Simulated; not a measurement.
Q: Numerical settings for the seaborgium ion Sg+, [Rn] 5f14 6d3 7s2. All-electron calculation, scalar-relativistic Kohn-Sham, PBE, spin-unpolarised, spherical densities, point nucleus. Program: a radial shooting solver on a logarithmic mesh with Libxc functionals. The defaults (mesh step 0.008 in ln r, mesh end at 40 bohr or more with all orbitals vanishing there, Anderson mixing 0.5 over 9 steps, residual threshold near 1e-9 with the energy settled to 1e-9 hartree or 1e-11 of itself, here a cap of 79 iterations) give E = -40533.955 hartree and 6d at -11.807 eV in 15 iterations. Run on one thread of a shared host, so times are rough (Arm Neoverse V2): 0.21 s of CPU time, 0.21 s wall, 15 iterations on 2686 mesh points. One setting is changed at a time: mesh step in ln r 0.003; mesh step in ln r 0.03; mesh step in ln r 0.012; mesh end (bohr) 8; mesh end (bohr) 20; residual threshold 1e-05; residual threshold 0.01; mixing 0.05; linear mixing, mixing 0.8; linear mixing, mixing 0.5; mixing history 2; iteration cap 8. Which runs fail to converge, and which converge to a wrong energy?

A: Not converged within the cap: linear mixing, mixing 0.8; iteration cap 8. No run marked as converged misses the energy by more than 1 mhartree.
